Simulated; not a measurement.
The numbers below are computed, except where a source is named.
Ra41+, 47 electrons, occupied as [Kr] 4d10 4f1.

Code: a radial shooting solver on a logarithmic mesh with Libxc functionals. Model: scalar-relativistic Kohn-Sham, exchange-only LDA, spin-polarised, spherical densities, point nucleus; open shells are filled with parallel spins first (spin-orbit coupling, left out, can overturn this in heavy ions).

Energy parts (Ry):
part                    energy
total              -47881.2171
kinetic             55707.4139
electron-nucleus  -114322.7461
Hartree             11424.7116
exchange             -690.5966

Orbitals (lengths in bohr, moments of r in powers of bohr):
orbital  occ.  eigenvalue (Ry)      <r>      <r^2>
1s down     1        -7783.953  0.01456  0.0002961
1s up       1        -7783.952  0.01456  0.0002961
2s up       1        -1535.289  0.06120   0.004452
2s down     1        -1535.281  0.06120   0.004452
2p up       3        -1313.652  0.05642   0.003899
2p down     3        -1313.646  0.05642   0.003899
3s up       1        -476.1343   0.1571    0.02823
3s down     1        -476.0017   0.1571    0.02822
3p up       3        -413.7070   0.1601    0.02969
3p down     3        -413.5700   0.1600    0.02968
3d up       5        -356.5285   0.1451    0.02455
3d down     5        -356.4210   0.1451    0.02454
4s up       1        -200.6469   0.3248     0.1187
4s down     1        -200.4683   0.3249     0.1188
4p up       3        -178.5440   0.3413     0.1319
4p down     3        -178.3768   0.3414     0.1319
4d up       5        -156.2086   0.3428     0.1345
4d down     5        -156.0418   0.3430     0.1346
4f up       1        -134.4909   0.3194     0.1159
4f down     0        -134.2947   0.3196     0.1160

The highest occupied level is 4f up at -1829.8 eV. For comparison, the ionisation energy in NIST's Atomic Spectra Database is 1880 eV (theoretical). In exact Kohn-Sham theory the highest level is minus the ionisation energy, but local and semilocal functionals leave it too shallow, through self-interaction and a potential that decays too fast; potentials with the right tail come closer. Spin moment in Bohr magnetons: 1. Summed over all electrons, <r^2> = 3.003 bohr^2, which gives a Langevin (diamagnetic) susceptibility term of -2.38 x 10^-6 cm^3/mol.

The calculation behind this needed 0.21 s (wall time) on one thread (processor not recorded).
